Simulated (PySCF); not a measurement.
Run record: geometry optimisation, `BC[Si@H](P)Cl`.

Method: PBE0-D3(BJ)/def2-SVP geometry optimisation, gas phase (PySCF 2.14.0). Start geometry: GFN2-xTB. The input is one job of a driver script: a line of settings, then coordinates in Å.

Command:
```bash
OMP_NUM_THREADS=1 python probes_run.py task.json out
```

Input:
```
{"job": {"xc": "PBE0", "basis": "def2-SVP", "d3": "d3bj", "grid": 1, "shake": 0.01, "kind": "geom"}, "charge": 0, "multiplicity": 1}
B     -1.642010     0.855200    -0.136050
C     -1.135750    -0.561700    -0.366230
Si     0.576200    -0.687460     0.450140
P      2.090120     0.525820    -0.753930
Cl     1.203060    -2.626850     0.355870
H     -2.336960     1.131170     0.783580
H     -1.336590     1.737560    -0.869600
H     -0.967040    -0.794830    -1.422270
H     -1.754580    -1.329040     0.095530
H      0.529100    -0.356440     1.898600
H      3.110390     0.342270     0.131330
H      1.703740     1.736060    -0.176010
```

Output:
```
step   0  E = -1157.37895598  max force = 0.023700
step   1  E = -1157.38309483  max force = 0.006484
step   2  E = -1157.38345031  max force = 0.002025
step   3  E = -1157.38347306  max force = 0.000596
step   4  E = -1157.38348049  max force = 0.000566
step   5  E = -1157.38348880  max force = 0.001379
step   6  E = -1157.38350508  max force = 0.002637
step   7  E = -1157.38352672  max force = 0.002783
step   8  E = -1157.38355277  max force = 0.001483
step   9  E = -1157.38356966  max force = 0.000427
step  10  E = -1157.38357340  max force = 0.000306
optimisation converged
```

Energies in Eh; «max force» is the largest Cartesian gradient component in Eh/bohr.

Give the first gradient maximum in eV/Å.

With 1 Eh/bohr = 51.422 eV/Å, 1.219 eV/Å.

Main results: final energy -1157.38357 Eh after 10 steps; dipole 1.02 D.

Give the final coordinates.

0.139 Å rms from the input after alignment:
```
atom  x, y, z in Å
B1    -1.2537   -0.7078   -0.6715
C2    -0.6864   -2.1413   -0.6155
Si3    1.0161   -2.0844    0.1931
P4     2.4109   -0.8210   -1.0471
Cl5    1.7915   -4.0112    0.1959
H6    -1.8884   -0.2554    0.2542
H7    -1.0115    0.0132   -1.6133
H8    -0.4942   -2.5891   -1.6044
H9    -1.2617   -2.8333    0.0218
H10    0.9133   -1.6598    1.6174
H11    3.4523   -0.8657   -0.0701
H12    1.8564    0.3965   -0.5374
```

Time: 60 s; peak memory 0.52 GiB. Hardware: Arm Neoverse V2, one thread, no GPU, shared host.
Labels such as C1 count atoms from 1, the log's own numbers from 0.
